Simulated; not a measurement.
Consider the formal exchange of groups at the Si–O bond: `O[SiH](O)O[SiH](O)F` + `C=C(C)F` → `C=C(F)[SiH](O)O` + `CO[SiH](O)F`.

Program: an electronic-structure code. Geometries: PBE0-D4/def2-TZVP. ΔE: electronic, gas phase. CBS: MP2 limit from def2 TZ/QZ plus the TZ coupled-cluster correction, frozen cores. DFT in def2-TZVPP. B3LYP here is the variant with VWN-RPA as its local correlation; programs differ in this. One conformer a species, not always the lowest.

`O[SiH](O)O[SiH](O)F`:

Z-matrix (Å, degrees):
```
Si
O 1 1.633
O 1 1.643 2 108.9
O 1 1.623 2 108.7 3 122.1
H 1 1.471 2 113.7 3 -119.8
H 2 0.960 1 117.7 3 29.6
Si 3 1.615 1 142.8 2 -6.7
H 4 0.958 1 118.2 2 -38.2
O 7 1.618 3 112.1 1 -136.5
F 7 1.603 3 105.9 1 -16.1
H 7 1.466 3 113.2 1 101.7
H 9 0.958 7 119.9 3 39.7
```

`C=C(C)F`:

Cartesian coordinates in Å:
```
C 1.127 0.742 0.413
C -0.131 0.439 0.145
C -0.686 -0.825 -0.389
F -1.093 1.356 0.364
H 1.392 1.715 0.804
H 1.906 0.014 0.241
H -1.413 -1.246 0.311
H -1.208 -0.642 -1.332
H 0.106 -1.553 -0.558
```

`C=C(F)[SiH](O)O`:

Cartesian coordinates in Å:
```
C 1.155 -1.286 0.723
C 0.913 -0.123 0.141
F 1.879 0.838 0.163
Si -0.660 0.412 -0.738
O -1.913 -0.529 -0.283
O -0.918 1.979 -0.337
H 2.098 -1.500 1.214
H 0.390 -2.052 0.705
H -0.556 0.232 -2.200
H -2.222 -0.448 0.621
H -0.166 2.475 -0.010
```

`CO[SiH](O)F`:

Cartesian coordinates in Å:
```
C -0.050 -1.480 0.663
O 0.009 -0.551 -0.400
Si -0.176 1.055 -0.260
O 0.215 1.752 -1.668
F 0.772 1.557 0.920
H -1.051 -1.512 1.105
H 0.675 -1.235 1.445
H 0.183 -2.467 0.263
H -1.544 1.470 0.089
H 0.966 1.411 -2.156
```

| level | ΔE (kJ/mol) |
| --- | --- |
| PBE-D4 | 206.3 |
| B3LYP-D4 | 215.8 |
| PBE | 205.6 |
| PBE0 | 215.7 |
| B3LYP | 214.6 |
| HF/def2-QZVPP | 230.9 |
| SCS-MP2/def2-QZVPP | 224.6 |
| CCSD/CBS(def2) | 224.8 |

(1) What does CCSD(T)/CBS give? (Estimate.)

Largest T1 diagnostic among the species: 0.012.

## Answers

(1) The program gave: +222.5 kJ/mol. The listed levels differ from it by -16.2, -6.7, -16.9, -6.8, -7.9, 8.4, 2.1, 2.3 kJ/mol.

From PBE to PBE0 (25 % exact exchange), in def2-TZVPP and without D4, ΔE moves by +10.1 kJ/mol.

CCSD(T)/CBS has its own doubt, a few kJ/mol and more with outer-core shells, so smaller differences from it don't rank the levels.

Wall times of runs on species here (9 to 12 atoms): PBE-D4/def2-TZVPP single point (4 runs), 1.3 to 9.5 s each on 2 to 4 threads, plus one NVIDIA H100 GPU for one of the runs; B3LYP-D4/def2-TZVPP single point (4 runs), 1.9 to 13 s each on 2 to 4 threads, plus one NVIDIA H100 GPU for one of the runs; PBE0-D4/def2-TZVP relaxation (4 runs), 11 to 90 s each on 2 to 4 threads, plus one NVIDIA H100 GPU for one of the runs; PBE0-D4/def2-TZVP vibrational analysis (3 runs), 53 s to 2.4 min each on 4 threads. They ran on various AMD EPYC and Arm Neoverse processors (where recorded). Some hosts and some GPUs were shared, so the times are rough. The program was a development build.
